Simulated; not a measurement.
The numbers below are computed, except where a source is named.
Problem. Cf74+, 24 electrons, occupied as [Ar] 3d6 (the NIST ground configuration). Code: a radial shooting solver on a logarithmic mesh with Libxc functionals. Model: non-relativistic Kohn-Sham, PBE, spin-polarised, spherical densities, point nucleus; open shells are filled with parallel spins first (spin-orbit coupling, left out, can overturn this in heavy ions); relativity is left out, which matters for an element this heavy. Some entries of the table are withheld. Estimate them.

orbital  occ.  eigenvalue (eV)  r(max) (bohr)  <r^2> (bohr^2)
1s up       1        -120151.1        0.01024       0.0003176
1s down     1        -120150.6        0.01024       0.0003176
2s up       1        -25585.41        0.05519        0.004801
2s down     1        -25554.13        0.05516        0.004795
2p up       3        -25013.64        0.04267        0.003516
2p down     3        -24991.14        0.04264        0.003510
3s up       1        -10101.56         0.1451         0.02651
3s down     1        -10076.74         0.1452         0.02657
3p up       3              (1)         0.1354         0.02387
3p down     3              (2)         0.1355         0.02395
3d up       5        -9420.359         0.1045         0.01761
3d down     1        -9382.598         0.1046         0.01768

Solution. 
(1) 3p up eigenvalue (eV): -9851.089
(2) 3p down eigenvalue (eV): -9823.353

The calculation behind this took 0.11 s (wall time) on one thread (processor not recorded).
